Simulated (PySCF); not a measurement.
# Does the structure fit the spectrum?

A compound C5H12FNSi2 gives the data below (simulated from a calculation) and was assigned the structure `C=C(F)[Si@@H]1C[C@@H]1N(C)[SiH3]`.

$^{13}$C{$^{1}$H} NMR (computed): δ 150.5 (C), 142.6 (CH), 129.4 (CH2), 123.5 (CH), 25.3 (CH3).

$^{1}$H NMR (500 MHz, computed): δ 6.04 (m, 1H), 6.01 (m, 1H), 5.65 (br s, 1H), 5.37 (br s, 1H), 5.05 (m, 2H), 4.73 (s, 3H), 2.02 (s, 3H).

One computed conformer, gas phase, non-relativistic Hamiltonian, averaged over atoms made equivalent by symmetry, fast rotation or ring inversion. NMR shieldings at PBE0/pcSseg-1/GIAO; GFN2-xTB structure; PySCF 2.14.0 with density-fitted response routines.

References, each an isolated molecule treated in the same way: $^{1}$H (σ = 31.72 ppm), $^{13}$C (σ = 186.93 ppm) against TMS.

Q: Compare with the shifts computed for the proposed structure, pairing carbons in order of shift.

A: Numbering as in the mapped SMILES `[CH2:1]=[C:2]([F:3])[Si@@H:4]1[CH2:5][C@@H:6]1[N:7]([CH3:8])[SiH3:9]`; H(Xn) means a hydrogen on atom n.

```
atom  computed for proposal  given list  difference
  C2                  176.9       150.5       +26.4
  C1                  112.8       142.6       -29.8
  C8                   45.6       129.4       -83.8
  C6                   44.5       123.5       -79.0
  C5                   10.4        25.3       -14.9
```

The rms difference is 54.9 ppm and the largest -83.8 ppm at C8 (methyl carbon bonded to N). The carbon types in order of shift don't match either: C, CH2, CH3, CH, CH2 for the proposal against C, CH, CH2, CH, CH3 in the data. The proposal doesn't fit.

Q: Which isomer fits?

A: `InChI=1S/C5H12FNSi2/c1-5(2)3-4-7(8)9-6/h3-4H,1,9H2,2,8H3/b4-3-`.

1. Carbon types of the structure: 1 × C, 2 × CH, 1 × CH2, 1 × CH3, leaving 5 H on heteroatoms.
2. δC 150.5: fully substituted alkene carbon; an sp2 carbon of a C=C bond.
3. δC 142.6: alkene carbon bearing nitrogen; an sp2 carbon further deshielded by the attached heteroatom.
4. δC 129.4: terminal =CH2 carbon; as expected for a trigonal carbon in a double bond.
5. δC 123.5: β carbon of an enol-ether or enamine type C=C.

Other isomers checked: F[SiH2]N([SiH3])/C=C\C1CC1 (rms 72.9 ppm).

The shifts were computed for this structure.

Splittings by $^{19}$F in the carbon and heteronuclear signals aren't shown, as no couplings were computed. Shifts are as computed. Against solution values, carbons near 30 ppm lie about +3 ppm off and those near 130 ppm about +5 ppm. Of 1211 compounds with measured shifts, 218 miss one by over three times the rms of a fit or turn the order of signals round; such compounds aren't used in these exercises. Multiplicities follow the n + 1 count of equivalent neighbours, as no J values were calculated; m marks all less simple cases, F and P coupling included.

Time and hardware: 3 timed runs behind this (PBE0/pcSseg-1 NMR shielding; inputs of 21 atoms) needed 71 s to 2.5 min of wall time each, on one thread of AMD EPYC or AMD EPYC 7R43. The hosts were shared, so the times are rough.
